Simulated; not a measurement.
Species: Pd3+. Configuration: [Kr] 4d7.

All-electron calculation, scalar-relativistic Kohn-Sham, PBE, spin-polarised, spherical densities, point nucleus; open shells are filled with parallel spins first (spin-orbit coupling, left out, can overturn this in heavy ions). Program: a radial shooting solver on a logarithmic mesh with Libxc functionals.

Energy parts (eV):
| part | energy |
|---|---|
| total | -137243.216 |
| kinetic | 142362.341 |
| electron-nucleus | -329895.704 |
| Hartree | 54171.271 |
| exchange-correlation | -3881.123 |

Orbitals (lengths in bohr, moments of r in powers of bohr; r(90%) holds 90 % of the orbital's charge):
[
 {"orbital": "1s down", "occ.": "1", "eigenvalue (eV)": "-24207.86", "<r>": "0.03185", "r(90%)": "0.0571"},
 {"orbital": "1s up", "occ.": "1", "eigenvalue (eV)": "-24207.86", "<r>": "0.03185", "r(90%)": "0.0571"},
 {"orbital": "2s up", "occ.": "1", "eigenvalue (eV)": "-3570.373", "<r>": "0.1383", "r(90%)": "0.214"},
 {"orbital": "2s down", "occ.": "1", "eigenvalue (eV)": "-3569.802", "<r>": "0.1383", "r(90%)": "0.214"},
 {"orbital": "2p up", "occ.": "3", "eigenvalue (eV)": "-3205.220", "<r>": "0.1206", "r(90%)": "0.196"},
 {"orbital": "2p down", "occ.": "3", "eigenvalue (eV)": "-3204.788", "<r>": "0.1206", "r(90%)": "0.196"},
 {"orbital": "3s up", "occ.": "1", "eigenvalue (eV)": "-677.8220", "<r>": "0.3793", "r(90%)": "0.559"},
 {"orbital": "3s down", "occ.": "1", "eigenvalue (eV)": "-677.5405", "<r>": "0.3792", "r(90%)": "0.559"},
 {"orbital": "3p up", "occ.": "3", "eigenvalue (eV)": "-557.8482", "<r>": "0.3787", "r(90%)": "0.570"},
 {"orbital": "3p down", "occ.": "3", "eigenvalue (eV)": "-557.5247", "<r>": "0.3786", "r(90%)": "0.570"},
 {"orbital": "3d up", "occ.": "5", "eigenvalue (eV)": "-367.4211", "<r>": "0.3576", "r(90%)": "0.567"},
 {"orbital": "3d down", "occ.": "5", "eigenvalue (eV)": "-366.9089", "<r>": "0.3575", "r(90%)": "0.566"},
 {"orbital": "4s up", "occ.": "1", "eigenvalue (eV)": "-127.1003", "<r>": "0.9388", "r(90%)": "1.36"},
 {"orbital": "4s down", "occ.": "1", "eigenvalue (eV)": "-124.7270", "<r>": "0.9369", "r(90%)": "1.36"},
 {"orbital": "4p up", "occ.": "3", "eigenvalue (eV)": "-92.5082", "<r>": "1.024", "r(90%)": "1.51"},
 {"orbital": "4p down", "occ.": "3", "eigenvalue (eV)": "-90.0411", "<r>": "1.023", "r(90%)": "1.51"},
 {"orbital": "4d up", "occ.": "5", "eigenvalue (eV)": "-42.6896", "<r>": "1.300", "r(90%)": "2.01"},
 {"orbital": "4d down", "occ.": "2", "eigenvalue (eV)": "-40.2690", "<r>": "1.313", "r(90%)": "2.04"},
 {"orbital": "5s up", "occ.": "0", "eigenvalue (eV)": "-31.0885", "<r>": "2.375", "r(90%)": "3.41"},
 {"orbital": "5s down", "occ.": "0", "eigenvalue (eV)": "-29.8926", "<r>": "2.417", "r(90%)": "3.47"},
 {"orbital": "5p up", "occ.": "0", "eigenvalue (eV)": "-23.5703", "<r>": "2.764", "r(90%)": "3.97"},
 {"orbital": "5p down", "occ.": "0", "eigenvalue (eV)": "-22.6621", "<r>": "2.817", "r(90%)": "4.05"}
]

The highest occupied level is 4d down at -40.269 eV. Summed over all electrons, <r^2> = 26.22 bohr^2, which gives a Langevin (diamagnetic) susceptibility term of -20.8 x 10^-6 cm^3/mol. For comparison, the ionisation energy in NIST's Atomic Spectra Database is 46 eV (theoretical). In exact Kohn-Sham theory the highest level is minus the ionisation energy, but local and semilocal functionals leave it too shallow, through self-interaction and a potential that decays too fast; potentials with the right tail come closer.

Timing: the calculation behind this took 0.29 s on one thread (processor not recorded).
